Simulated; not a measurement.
Values are calculated unless marked as measured or tabulated.
Question: The mean radii <r> (bohr) of the occupied orbitals of an atom or ion are listed with their occupations. Code: a radial shooting solver on a logarithmic mesh with Libxc functionals. Model: Dirac Kohn-Sham, PBE, spin-unpolarised, spherical densities, finite nucleus; Fermi nuclear charge, rms radius of each element as measured or else 0.836 A^(1/3) + 0.57 fm.

| orbital | occ. | <r> |
|---|---|---|
| 1s1/2 | 2 | 0.01529 |
| 2s1/2 | 2 | 0.06355 |
| 2p1/2 | 2 | 0.05193 |
| 2p3/2 | 4 | 0.06120 |
| 3s1/2 | 2 | 0.1634 |
| 3p1/2 | 2 | 0.1540 |
| 3p3/2 | 4 | 0.1700 |
| 3d3/2 | 4 | 0.1470 |
| 3d5/2 | 6 | 0.1518 |
| 4s1/2 | 2 | 0.3306 |
| 4p1/2 | 2 | 0.3262 |
| 4p3/2 | 4 | 0.3499 |
| 4d3/2 | 2 | 0.3370 |

Name the element and its charge. Open shells, if any, fill j = l - 1/2 first.

Answer: Z = 85, astatine, charge +47: At47+ in [Kr] 4d2. The 1s radius gives Z: for a bare nucleus <r> = (2 gamma + 1)/(2Z) with gamma = sqrt(1 - (Z/c)^2), 0.01511 bohr for Z = 85, and screening makes it slightly larger (0.01529 here). The occupations add up to 38, and the charge is Z minus that.

Timing: the run behind this took 0.08 s on one thread (processor not recorded).
